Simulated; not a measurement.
Consider the ligand exchange at a B–C bond: `OCBF` + H₂Se → `FB[SeH]` + CH₃OH.

Gas-phase electronic energies from the program, PBE0-D4/def2-TZVP geometries. CCSD(T)/CBS is the MP2 limit (def2-TZVPP, def2-QZVPP) plus CCSD(T) − MP2 in def2-TZVPP, frozen cores. This one scheme is used for every species. Functionals use def2-TZVPP. For Se outer-core shells are correlated without core-valence functions, which leaves a few kJ/mol of doubt a bond. Scalar relativity is left out up to krypton. Each species was taken in one conformer, which may not be the lowest.

`OCBF`:

Cartesian coordinates in Å:
```
O 0.187 0.184 1.551
C 0.388 0.482 0.187
B -0.354 -0.410 -0.848
F -1.125 -1.396 -0.403
H -0.400 -0.574 1.614
H 1.465 0.443 -0.053
H 0.109 1.530 -0.013
H -0.270 -0.259 -2.034
```

H₂Se:

Z-matrix (Å, degrees):
```
Se
H 1 1.467
H 1 1.467 2 91.2
```

`FB[SeH]`:

Cartesian coordinates in Å:
```
F 0.031 1.578 0.943
B 0.118 0.347 0.474
Se -0.547 0.005 -1.309
H 0.597 -0.512 1.150
H -0.199 -1.419 -1.258
```

CH₃OH:

Z-matrix (Å, degrees):
```
C
O 1 1.409
H 1 1.097 2 112.4
H 1 1.090 2 107.0 3 -118.5
H 1 1.097 2 112.4 3 123.0
H 2 0.959 1 108.5 3 -61.6
```

(1) Is it downhill or uphill in electronic energy at CCSD(T)/CBS, and by how much? (Estimate.)

(2) What do these levels give: PBE-D4, r2SCAN-D4, PBE0-D4, B2PLYP, PBE, HF/def2-TZVPP, SCS-MP2/def2-TZVPP, CCSD(T)/def2-TZVPP, HF/def2-QZVPP, MP2/def2-QZVPP, SCS-MP2/def2-QZVPP, HF/CBS(def2)? (Best estimate.)

Largest T1 diagnostic among the species: 0.012.

Results:

(1) Computed: Downhill: ΔE = -16.4 kcal/mol.

(2) The calculation gave: PBE-D4 -16.2, r2SCAN-D4 -16.2, PBE0-D4 -16.0, B2PLYP -16.2, PBE -16.2, HF/def2-TZVPP -15.2, SCS-MP2/def2-TZVPP -17.1, CCSD(T)/def2-TZVPP -16.4, HF/def2-QZVPP -15.0, MP2/def2-QZVPP -17.5, SCS-MP2/def2-QZVPP -17.0, HF/CBS(def2) -15.0 kcal/mol.

In def2-TZVPP, CCSD(T) changes the Hartree–Fock value by −1.1 kcal/mol (the triples alone add −0.4 kcal/mol) and MP2 changes it by −2.4 kcal/mol.

Wall-clock times of runs on species here (3 to 8 atoms): PBE0-D4/def2-TZVPP single point (4 runs), 0.56 to 1.6 s each; r2SCAN-D4/def2-TZVPP single point (4 runs), 1.3 to 2.9 s each; MP2/def2-QZVPP single point, 8 s; PBE0-D4/def2-TZVP vibrational analysis (3 runs), 4.5 to 41 s each. They ran on 2 threads of AMD EPYC 7R13 (where recorded). Some hosts were shared, so the times are rough. The program was a development build.
